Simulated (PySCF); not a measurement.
benzenedithiol (C$_{6}$H$_{6}$S$_{2}$), singlet, geometry from GFN2-xTB. Base run: MP2/6-31G in PySCF.

Input for PySCF:
```python
from pyscf import gto, scf, mp

mol = gto.M(
    atom='''
S    -3.14116872   -0.26264692   -0.09295716
C    -1.38195401   -0.09892678   -0.04553054
C    -0.75085903    1.10020482   -0.34640723
C     0.62724100    1.18826431   -0.29805128
C     1.38309751    0.07775779    0.05149196
S     3.14783621    0.13921546    0.12771684
C     0.75043301   -1.12379036    0.35295925
C    -0.62427860   -1.21163333    0.30472219
H    -3.39163766    0.99403030   -0.45651050
H    -1.33037006    1.97029991   -0.61960607
H     1.10908733    2.12617929   -0.53400830
H     3.26128319    1.41914662   -0.22306711
H     1.34218743   -1.98436192    0.62415105
H    -1.11930943   -2.14164960    0.53777994
''',
    basis='6-31g',
    verbose=4,
)

mf = scf.RHF(mol)
mf.kernel()

pt = mp.MP2(mf)
pt.kernel()
print('E(MP2) = %.10f' % pt.e_tot)
```

Each row names what was changed in the base input (with any setting that the change needs).

```tsv
change	ΔE vs base (kcal/mol)	SCF-reference <S^2>	SCF cycles	SCF-reference dipole (D)
base	0.000	0.000	10	2.22
charge = 0; multiplicity = 3	117.8	2.017	14	2.27
charge = 1; multiplicity = 4	___	___	19	-
charge = 2; multiplicity = 1	___	0.000	11	-
reference = unrestricted	0.000	0.000	12	2.22
charge = 1; multiplicity = 2	175.0	0.791	14	-
charge = 0; multiplicity = 5	210.9	6.034	18	2.19
charge = -1; multiplicity = 2	60.57	0.847	16	-
```

### Question
Complete the blanks.

### Answer

- charge = 1; multiplicity = 4, ΔE vs base (kcal/mol): 291.0
- charge = 1; multiplicity = 4, SCF-reference <S^2>: 3.848
- charge = 2; multiplicity = 1, ΔE vs base (kcal/mol): 460.0

Open shells are given as the SCF converged; they aren't shown to be the lowest states, and a large step between rows can be another state.

All states are at the same geometry, so the differences are vertical. Another spin state of an ion may lie lower. Anions depend strongly on diffuse functions, and one that lies above the neutral species isn't bound at this level. A row whose <S^2> is well above S(S+1) is a mixture of spin states.
